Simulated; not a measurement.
Species: HTe, charge 1, multiplicity 3. SMILES: [TeH+]
Geometry: optimised at B3LYP-D3(BJ)/def2-TZVP.

Property: vertical ionisation energy (to the doublet state of charge +2; each state is the SCF solution reached for its spin), in eV. Correlated levels leave the core frozen; radicals and triplets are spin-unrestricted; no spin-orbit term is included. The frozen core is the preceding noble-gas configuration, with the filled d and f shells of earlier blocks. In def2 rows, elements after Kr have scalar-relativistic effective core potentials. Basis-set limits of correlation are two-point, X^-3; Hartree-Fock from the larger set.

CCSD(T)/CBS(def2-TZVPPD,def2-QZVPPD) gives 18.36 eV.

Question: Another calculation gave 18.28 eV. Which level was it?
A. PBE0/def2-TZVPD
B. r2SCAN/def2-TZVPD
C. BHLYP/def2-TZVPD

Answer: C, BHLYP/def2-TZVPD. The others give 18.40 (PBE0), 18.57 (r2SCAN) eV.
